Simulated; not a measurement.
Program: an electronic-structure code.

The input (input.yaml):

```yaml
accuracy: low
crystal:
  lattice:
    - [7.741753, 0.0, 0.0]
    - [0.0, 7.741753, 0.0]
    - [0.0, 0.0, 7.741753]
  atoms:
    - { symbol: "N", position: [0.00443792, -0.06000752, -0.03414837] }
    - { symbol: "N", position: [0.00759553, -0.0793642, -0.17542155] }
    - { symbol: "N", position: [1.00315233, 0.39405915, 0.6929909] }
    - { symbol: "N", position: [0.88136136, 0.38835281, 0.6265979] }
    - { symbol: "N", position: [0.87964743, 0.65843929, 0.30084593] }
    - { symbol: "N", position: [0.85658748, 0.60242769, 0.17311633] }
    - { symbol: "N", position: [0.46070628, 0.10512161, 0.78684532] }
    - { symbol: "N", position: [0.58866487, 0.04866701, 0.75134058] }
    - { symbol: O, position: [0.41968895, 0.65921938, 0.87178793] }
    - { symbol: C, position: [0.51477609, 0.55314952, 0.84874106] }
    - { symbol: O, position: [0.26522512, 0.8263325, 0.33786088] }
    - { symbol: C, position: [0.36605729, 0.72698411, 0.30724365] }
    - { symbol: O, position: [0.25806153, 0.22547137, 0.11407904] }
    - { symbol: C, position: [0.2297627, 0.29343044, 0.23626464] }
    - { symbol: O, position: [0.70058367, 0.17894652, 0.26883787] }
    - { symbol: C, position: [0.62084107, 0.06609665, 0.22053316] }
basis:
  ecutwfc: 500.0
kpoints:
  mp_grid: { grid: [1, 1, 1] }
hamiltonian:
  xc: r2scan
  dispersion: d3bj
scf:
  occupations: { method: fermi_dirac, width: 0.05 }
  lower_state_search: "off"
  max_iter: 75
md:
  timestep: 1
  n_steps: 25
  ensemble: nve
  temperature: 350.0
  initial_velocities: maxwell_boltzmann
  seed: 500013
  friction: 0.005
  temperature_schedule: [{ n_steps: 10, end_temperature: 100.0 }]
```

Launched with:

```bash
$ dft run input.yaml --threads 1 --pin off --max-ram 3072MiB --backend cpu --events-out ev --progress --plain --runs-dir out
```

Task: What does the program answer?

Result: The input was rejected before any iteration.

```
Error: invalid value for `md.friction`: only applies to ensemble: nvt_langevin or npt_langevin — drop it or switch ensemble
```

Timing: the r2SCAN-D3(BJ) dynamics run behind this (16 atoms in its input) lasted 0.02 s of wall time on one thread of Arm Neoverse V2. The host was shared, so the time is rough. The program was a development build.
